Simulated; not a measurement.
All-electron atom: the holmium ion Ho2+ in [Xe] 4f11.

All-electron calculation, scalar-relativistic Kohn-Sham, MS2 meta-GGA, spin-unpolarised, spherical densities, finite nucleus; meta-GGA in the generalised Kohn-Sham scheme; Fermi nuclear charge, rms radius 5.2022 fm. Program: a radial shooting solver on a logarithmic mesh with Libxc functionals.

Energy parts (eV):
total: -343246.23
kinetic: 371173.77
electron-nucleus: -840236.77
Hartree: 133139.76
exchange-correlation: -7322.99

Orbitals (lengths in bohr, moments of r in powers of bohr; r(max) is where P^2 peaks):
\begin{tabular}{lrrrrr}
orbital & occ. & eigenvalue (eV) & <r^2> & r(max) & <r> \\ \hline
1s & 2 & -55547.24 & 0.0005879 & 0.01311 & 0.02073 \\
2s & 2 & -9311.399 & 0.009158 & 0.07454 & 0.08803 \\
2p & 6 & -8245.002 & 0.007441 & 0.06063 & 0.07806 \\
3s & 2 & -2096.155 & 0.06019 & 0.2109 & 0.2295 \\
3p & 6 & -1768.863 & 0.06062 & 0.2075 & 0.2287 \\
3d & 10 & -1355.117 & 0.05075 & 0.1698 & 0.2079 \\
4s & 2 & -427.6162 & 0.3032 & 0.4839 & 0.5185 \\
4p & 6 & -319.7683 & 0.3436 & 0.5055 & 0.5497 \\
4d & 10 & -174.2566 & 0.4129 & 0.5230 & 0.5964 \\
4f & 11 & -17.1792 & 0.9681 & 0.5238 & 0.8433 \\
5s & 2 & -64.7743 & 1.836 & 1.135 & 1.277 \\
5p & 6 & -40.1670 & 2.587 & 1.300 & 1.509 \\
5d & 0 & -13.3800 & 6.970 & 1.902 & 2.434 \\
6s & 0 & -14.3850 & 12.53 & 3.000 & 3.346 \\
6p & 0 & -9.9269 & 19.52 & 3.726 & 4.171 \\
\end{tabular}

The highest occupied level is 4f at -17.179 eV. The electron density at the nucleus is 8.47e+05 e/bohr^3 (large components only). The density falls to 0.001 e/bohr^3 at r = 3.36 bohr. For comparison, the ionisation energy in NIST's Atomic Spectra Database is 22.79 eV (semi-empirical). In exact Kohn-Sham theory the highest level is minus the ionisation energy, but local and semilocal functionals leave it too shallow, through self-interaction and a potential that decays too fast; potentials with the right tail come closer. Summed over all electrons, <r^2> = 37.70 bohr^2, which gives a Langevin (diamagnetic) susceptibility term of -29.9 x 10^-6 cm^3/mol.

Beside tabulated values, note that spin-unpolarised runs miss the spin-polarisation part of the exchange energy of open shells.

The calculation behind this took 0.14 s of wall time on one thread (processor not recorded).
